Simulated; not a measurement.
All-electron atom: Pu3+ in [Rn] 5f3 6f2 (not the ground configuration).

Method: Dirac Kohn-Sham, LDA (Slater exchange, Perdew-Zunger correlation), spin-unpolarised, spherical densities, point nucleus; open shells fill j = l - 1/2 first; computed with a radial shooting solver on a logarithmic mesh with Libxc functionals.

Energy parts (hartree):
total: -29674.0344
kinetic: 36866.6953
electron-nucleus: -76946.0384
Hartree: 10887.0207
exchange-correlation: -481.7120

Orbitals (lengths in bohr, moments of r in powers of bohr; <r^-3> diverges for s and p1/2; r(90%) holds 90 % of the orbital's charge):
| orbital | occ. | eigenvalue (hartree) | <r> | <r^2> | r(90%) | <r^-3> | small-component weight |
|---|---|---|---|---|---|---|---|
| 1s1/2 | 2 | -4485.607 | 0.01321 | 0.0002459 | 0.0245 | - | 1.34e-01 |
| 2s1/2 | 2 | -845.9751 | 0.05465 | 0.003612 | 0.0866 | - | 3.18e-02 |
| 2p1/2 | 2 | -816.3161 | 0.04414 | 0.002478 | 0.0749 | - | 3.19e-02 |
| 2p3/2 | 4 | -659.7465 | 0.05465 | 0.003641 | 0.0889 | 38190 | 2.67e-02 |
| 3s1/2 | 2 | -216.2678 | 0.1425 | 0.02339 | 0.211 | - | 1.09e-02 |
| 3p1/2 | 2 | -202.8041 | 0.1337 | 0.02097 | 0.203 | - | 1.09e-02 |
| 3p3/2 | 4 | -166.5253 | 0.1526 | 0.02707 | 0.229 | 9558 | 9.35e-03 |
| 3d3/2 | 4 | -145.4040 | 0.1314 | 0.02025 | 0.204 | 1706 | 9.25e-03 |
| 3d5/2 | 6 | -138.1336 | 0.1369 | 0.02187 | 0.211 | 1296 | 8.88e-03 |
| 4s1/2 | 2 | -57.00455 | 0.3091 | 0.1080 | 0.443 | - | 4.00e-03 |
| 4p1/2 | 2 | -50.91055 | 0.3070 | 0.1075 | 0.445 | - | 3.90e-03 |
| 4p3/2 | 4 | -41.33636 | 0.3442 | 0.1346 | 0.497 | 2552 | 3.31e-03 |
| 4d3/2 | 4 | -31.69310 | 0.3399 | 0.1332 | 0.504 | 429.6 | 3.10e-03 |
| 4d5/2 | 6 | -29.94544 | 0.3509 | 0.1417 | 0.519 | 317.3 | 2.96e-03 |
| 4f5/2 | 6 | -17.24799 | 0.3379 | 0.1335 | 0.523 | 79.45 | 2.62e-03 |
| 4f7/2 | 8 | -16.78373 | 0.3432 | 0.1376 | 0.530 | 74.14 | 2.56e-03 |
| 5s1/2 | 2 | -14.06959 | 0.6385 | 0.4559 | 0.901 | - | 1.32e-03 |
| 5p1/2 | 2 | -11.65816 | 0.6621 | 0.4924 | 0.942 | - | 1.23e-03 |
| 5p3/2 | 4 | -9.30517 | 0.7409 | 0.6161 | 1.05 | 625.5 | 1.02e-03 |
| 5d3/2 | 4 | -5.77456 | 0.8208 | 0.7642 | 1.19 | 88.57 | 8.25e-04 |
| 5d5/2 | 6 | -5.42052 | 0.8477 | 0.8150 | 1.23 | 64.54 | 7.80e-04 |
| 5f5/2 | 3 | -1.64576 | 1.177 | 1.634 | 1.82 | 8.728 | 4.18e-04 |
| 5f7/2 | 0 | -1.59697 | 1.199 | 1.698 | 1.86 | 8.021 | 4.03e-04 |
| 6s1/2 | 2 | -3.30282 | 1.362 | 2.065 | 1.92 | - | 3.51e-04 |
| 6p1/2 | 2 | -2.55306 | 1.491 | 2.483 | 2.12 | - | 2.93e-04 |
| 6p3/2 | 4 | -2.10365 | 1.683 | 3.161 | 2.39 | 117.4 | 2.34e-04 |
| 6d3/2 | 0 | -1.18933 | 2.162 | 5.261 | 3.13 | 11.93 | 1.42e-04 |
| 6d5/2 | 0 | -1.14198 | 2.234 | 5.615 | 3.24 | 8.659 | 1.34e-04 |
| 6f5/2 | 2 | -0.48062 | 4.017 | 18.13 | 5.83 | 0.6899 | 4.53e-05 |
| 6f7/2 | 0 | -0.47674 | 4.057 | 18.48 | 5.88 | 0.6542 | 4.48e-05 |
| 7s1/2 | 0 | -1.05943 | 2.923 | 9.466 | 4.10 | - | 8.79e-05 |

The highest occupied level is 6f5/2 at -13.078 eV. The configuration is held as typed, so some empty levels lie below it. Summed over all electrons, <r^2> = 79.89 bohr^2, which gives a Langevin (diamagnetic) susceptibility term of -63.3 x 10^-6 cm^3/mol.

Cost: the calculation behind this took 0.3 s of wall time on one thread (processor not recorded).
